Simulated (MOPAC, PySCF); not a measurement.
[W(Cl)4(NH2)2], neutral singlet in the gas phase. 

Cartesian coordinates (Å):
```xyz
11

W     -0.0326     0.0171     0.0360
Cl     0.2080     1.3575     1.9323
Cl     2.0005     0.9113    -0.7389
Cl     0.2243    -1.6865    -1.5395
Cl    -1.0969     1.6009    -1.3570
N     -1.9077    -0.4074     0.3987
H     -2.6977     0.0750    -0.0285
H     -2.2075    -1.1409     1.0401
N      0.5150    -1.3963     1.2779
H      0.6525    -2.3704     1.0086
H      0.6462    -1.2559     2.2796
```
Charge 0, multiplicity 1.

All levels are single points at this geometry (r2SCAN-D4/def2-SVP); Pople sets use spherical d functions. Orbital energies aren't observables, and empty levels follow the basis.

TPSSh-D3(BJ)/def2-TZVP in PySCF gives HOMO (eV) = -7.56.

Q: Estimate the HOMO (eV) from each of these levels: B3LYP-D3(BJ)/def2-TZVP in PySCF; PBE-D3(BJ)/def2-TZVP in PySCF; B3LYP/6-311+G** (LANL2DZ on W) in PySCF; B3LYP/6-31G* (LANL2DZ on W) in PySCF; B3LYP/LANL2DZ in PySCF; BP86/6-31G* (LANL2DZ on W) in PySCF; M06-2X/6-31G* (LANL2DZ on W) in PySCF; PBE/6-31G* (LANL2DZ on W) in PySCF; SVWN5/6-31G* (LANL2DZ on W) in PySCF; HF/6-31G* (LANL2DZ on W) in PySCF; PM6 in MOPAC; PM7 in MOPAC.

A: 
```json
[
 {"level": "B3LYP-D3(BJ)/def2-TZVP in PySCF", "HOMO (eV)": "-8.01"},
 {"level": "PBE-D3(BJ)/def2-TZVP in PySCF", "HOMO (eV)": "-6.92"},
 {"level": "B3LYP/6-311+G** (LANL2DZ on W) in PySCF", "HOMO (eV)": "-8.14"},
 {"level": "B3LYP/6-31G* (LANL2DZ on W) in PySCF", "HOMO (eV)": "-8.01"},
 {"level": "B3LYP/LANL2DZ in PySCF", "HOMO (eV)": "-8.24"},
 {"level": "BP86/6-31G* (LANL2DZ on W) in PySCF", "HOMO (eV)": "-7.02"},
 {"level": "M06-2X/6-31G* (LANL2DZ on W) in PySCF", "HOMO (eV)": "-9.64"},
 {"level": "PBE/6-31G* (LANL2DZ on W) in PySCF", "HOMO (eV)": "-6.93"},
 {"level": "SVWN5/6-31G* (LANL2DZ on W) in PySCF", "HOMO (eV)": "-7.03"},
 {"level": "HF/6-31G* (LANL2DZ on W) in PySCF", "HOMO (eV)": "-11.58"},
 {"level": "PM6 in MOPAC", "HOMO (eV)": "-8.96"},
 {"level": "PM7 in MOPAC", "HOMO (eV)": "-10.96"}
]
```
